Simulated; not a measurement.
The mean radii <r> (bohr) of the occupied orbitals of an atom or ion are listed with their occupations. Calculated with a radial shooting solver on a logarithmic mesh with Libxc functionals: Dirac Kohn-Sham, BLYP, spin-unpolarised, spherical densities, point nucleus.

orbital  occ.      <r>
1s1/2       2  0.01138
2s1/2       2  0.04689
2p1/2       2  0.03730
2p3/2       4  0.04918
3s1/2       2   0.1231
3p1/2       2   0.1149
3p3/2       4   0.1361
3d3/2       4   0.1165
3d5/2       6   0.1225
4s1/2       2   0.2651
4p1/2       2   0.2619
4p3/2       4   0.3018
4d3/2       4   0.2947
4d5/2       6   0.3059
4f5/2       6   0.2873
4f7/2       8   0.2926
5s1/2       2   0.5347
5p1/2       2   0.5495
5p3/2       4   0.6324
5d3/2       4   0.6854
5d5/2       6   0.7130
6s1/2       2    1.158
6p1/2       2    1.271
6p3/2       4    1.514
5f5/2       6   0.9421
5f7/2       7   0.9691

Name the element and its charge. Open shells, if any, fill j = l - 1/2 first.

Answer. Z = 103, lawrencium, charge +4: Lr4+ in [Rn] 5f13. The 1s radius gives Z: for a bare nucleus <r> = (2 gamma + 1)/(2Z) with gamma = sqrt(1 - (Z/c)^2), 0.01126 bohr for Z = 103, and screening makes it slightly larger (0.01138 here). The occupations add up to 99, and the charge is Z minus that.

The run behind this took 0.28 s (wall time) on one thread (processor not recorded).
